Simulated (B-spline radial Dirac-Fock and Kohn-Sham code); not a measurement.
## Ts 3d5/2: cross section and angular parameters

System: the Ts atom, configuration [Rn] 5f14 6d10 7s2 7p5 (predicted ground configuration); threshold 6990.7 eV (orbital energy of the model). Level of theory: Dirac-Hartree-Slater photoionisation with a Latter tail; cross sections with all multipoles, angular parameters from the dipole term and its interference with E2; an atomic code on a B-spline grid.

Input of the calculation (task.json; shells as n, l, electrons):

```json
{"items": [{
  "Z": 117,
  "q": 0,
  "cfg": [[1, 0, 2], [2, 0, 2], [2, 1, 6], [3, 0, 2], [3, 1, 6], [3, 2, 10], [4, 0, 2], [4, 1, 6], [4, 2, 10], [4, 3, 14], [5, 0, 2], [5, 1, 6], [5, 2, 10], [5, 3, 14], [6, 0, 2], [6, 1, 6], [6, 2, 10], [7, 0, 2], [7, 1, 5]],
  "A": 294,
  "rrms": 6.1289,
  "do": "xps",
  "hv": [54.8, 60, 63.5, 80, 85.4, 167.0, 200, 307.0, 334.0, 351.0, 561.0, 600, 630.0, 642.0, 644.0, 898.0, 926.0, 1000, 1050.0, 1790.0, 4360.0, 5570.0, 6110.0, 6260.0, 8047.8, 8540.0, 9251.7, 9720.0, 11800.0, 15000]
}]}
```

Command: `python xray2_run.py task.json out`

For linearly polarised light dσ/dΩ = σ/(4π) [1 + β P₂(cos θ) + (δ + γ cos²θ) sin θ cos φ], with θ from the polarisation vector and φ the angle between the beam and the projection of the electron momentum on the plane normal to the polarisation.

```tsv
hν (eV)	σ (kb)	β	γ	δ
8047.8	82.3	0.866	-0.508	-0.054
8540	69.5	0.986	-0.460	-0.015
9251.7	?	?	?	?
9720	47.8	1.142	-0.225	0.044
11800	26.7	1.248	0.240	0.102
15000	12.7	1.282	0.856	0.156
```

**Question.** Give the values at Ga Kα (9251.7 eV).

**Answer.** σ = 55.2 kb, β = 1.095, γ = -0.327, δ = 0.025.
